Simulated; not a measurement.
H3NSSi, SMILES `N[Si]S` (charge 0, multiplicity 3).

Cartesian coordinates (Å):
SMILES: [Si](N)S
```xyz
6

N     -1.2380    -0.0405    -0.1035
Si     0.1772     0.1073     0.8512
S      2.0602     0.7047     0.0411
H     -1.9393     0.6825    -0.1327
H     -1.5987    -0.9381    -0.3851
H      2.5385    -0.5159    -0.2710
```
Charge 0, spin multiplicity 3 (an excited state: this silylene has a singlet ground state).

Question: Give the CASSCF energy and the corrected energy for frozen-core fic-MRCISD+Q@CASSCF(2e,2o)/cc-pVTZ // PBE0-D3(BJ)/def2-TZVP run with an electronic-structure code.

Answer: 
A triplet in a (2e,2o) space is a single configuration, so the natural occupations are 1.00, 1.00 by construction and CASSCF equals ROHF. The CASSCF energy comes out as -742.6919 Ha and the corrected energy is -743.2011 Ha. The weight of the reference is 0.870.
